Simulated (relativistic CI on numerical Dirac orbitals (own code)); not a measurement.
Radial Dirac CI calculation of Mc XXI.

Command:

```sh
python run_levels.py task.json out
```

Input:

```
atom Mc  Z=115  charge=20  electrons=95
nucleus A=290  rms_radius_fm=6.1036
hamiltonian dirac-coulomb  breit=on  qed=on  c_scale=1
orbitals kli  potential=per-configuration
slater_scale 1
correlation none
mixing on
grid step=0.0125 r_max=12.4
scf mixing=0.1 start=bare max_iterations=30 tolerance=2e-08 node_fill=0.05
configurations
  [Rn] 5f9
  [Xe] 4f14 5d10 5f11 6p6
  [Xe] 4f14 5d10 5f10 6s 6p6
end
```

Output:

```
SCF 1: [Rn] 5f9
 iter      energy (Ha)   residual   last orbital (Ha)
    1    -46800.509554   2.33e+01   -192.52385
    2    -47572.389793   2.14e+01   -168.25426
    3    -50008.901347   1.09e+01    -15.99777
    4    -49132.684792   1.69e+01    -11.80716
    5    -49255.682017   1.61e+01    -11.86949
    6    -50791.485597   1.36e+00    -15.95582
    7    -50804.315002   3.61e-01    -15.83712
    8    -50804.907754   2.86e-01    -16.04400
    9    -50805.586627   1.38e-01    -16.59159
   10    -50805.648123   1.65e-02    -16.49128
   11    -50805.658707   2.19e-02    -16.46591
   12    -50805.657631   5.76e-03    -16.44312
   13    -50805.656550   1.21e-03    -16.43291
   14    -50805.656781   4.59e-05    -16.43473
   15    -50805.656774   2.10e-06    -16.43466
   16    -50805.656774   5.66e-07    -16.43466
   17    -50805.656774   1.53e-07    -16.43466
   18    -50805.656774   1.45e-08    -16.43466
SCF 2: [Xe] 4f14 5d10 5f11 6p6
 iter      energy (Ha)   residual   last orbital (Ha)
    1    -46724.216092   2.34e+01   -192.52385
    2    -47510.320018   2.15e+01   -168.16193
    3    -49944.241427   1.13e+01    -15.86541
    4    -49037.691022   1.75e+01    -11.70518
    5    -48906.476345   1.83e+01    -11.65311
    6    -50782.055592   1.64e+00    -15.61816
    7    -50799.647248   5.20e-01    -15.58656
    8    -50800.702406   3.87e-01    -15.70940
    9    -50801.934898   9.66e-02    -16.32178
   10    -50801.945196   6.58e-02    -16.35296
   11    -50801.975939   1.93e-02    -16.21151
   12    -50801.975681   1.55e-02    -16.21244
   13    -50801.974617   7.56e-04    -16.18497
   14    -50801.974708   4.74e-05    -16.18617
   15    -50801.974719   3.74e-06    -16.18620
   16    -50801.974718   5.41e-07    -16.18620
   17    -50801.974718   3.66e-07    -16.18620
   18    -50801.974718   1.92e-08    -16.18620
SCF 3: [Xe] 4f14 5d10 5f10 6s 6p6
 iter      energy (Ha)   residual   last orbital (Ha)
    1    -46762.578663   2.34e+01   -192.52385
    2    -47541.535504   2.14e+01   -168.20803
    3    -49977.120799   1.11e+01    -15.92852
    4    -49084.690589   1.72e+01    -11.74875
    5    -49061.369611   1.74e+01    -11.74505
    6    -50786.876749   1.52e+00    -15.87776
    7    -50803.054851   2.66e-01    -15.71243
    8    -50803.614597   1.48e-01    -15.89169
    9    -50803.796878   1.31e-01    -16.43234
   10    -50803.825173   4.67e-02    -16.40591
   11    -50803.865179   2.02e-02    -16.33817
   12    -50803.864483   7.49e-03    -16.32226
   13    -50803.863423   1.29e-03    -16.30783
   14    -50803.863624   2.09e-05    -16.30989
   15    -50803.863627   1.48e-06    -16.30986
   16    -50803.863627   6.70e-07    -16.30986
   17    -50803.863628   2.92e-08    -16.30986
   18    -50803.863628   1.74e-08    -16.30986
orbital energies (Ha): 5p3/2 -34.9378  5d3/2 -28.7274  5d5/2 -27.3380  6p1/2 -19.3522  6p3/2 -16.4347  5f5/2 -19.8166  5f7/2 -19.4767  6s -21.1003
configuration averages (Ha): Dirac-Coulomb, Breit, QED
  5f9 6s2                     -50805.656775   88.825343   62.687423
  5f11                        -50801.974718   88.760320   62.630996
  5f10 6s                     -50803.863628   88.792512   62.658989
levels: no., configuration, term, J, E (cm-1), weight
   1 5f9 6s2                4I*  15/2             0.0  0.38
   2 5f9 6s2                4F*  9/2          15632.1  0.37
   3 5f9 6s2                4G*  11/2         20798.8  0.40
   4 5f9 6s2                2P*  3/2          28394.6  0.27
   5 5f9 6s2                2D*  5/2          47395.2  0.27
   6 5f9 6s2                2F*  7/2          53168.1  0.28
   7 5f9 6s2                6H*  13/2         58089.5  0.61
   8 5f9 6s2                6H*  15/2         65552.5  0.38
   9 5f9 6s2                6F*  11/2         68803.9  0.42
  10 5f9 6s2                4F*  7/2          71994.0  0.32
  11 5f9 6s2                6F*  9/2          72667.0  0.27
  12 5f9 6s2                4D*  1/2          80120.6  0.52
  13 5f9 6s2                4K*  17/2         80415.4  0.46
  14 5f9 6s2                4D*  5/2          82217.9  0.40
lowest total energy -50655.066104 Ha
end: converged
```

Against the reference input this run has: SCF mixing 0.1, start potential bare, iteration limit 30. The reference run ends at -50655.066104 Ha with Breit and QED terms. The change (SCF mixing 0.1, start potential bare, iteration limit 30) leaves the energy and the levels as they were.

Run time about 0.52 s of CPU on one thread of Neoverse-V2 (shared host).
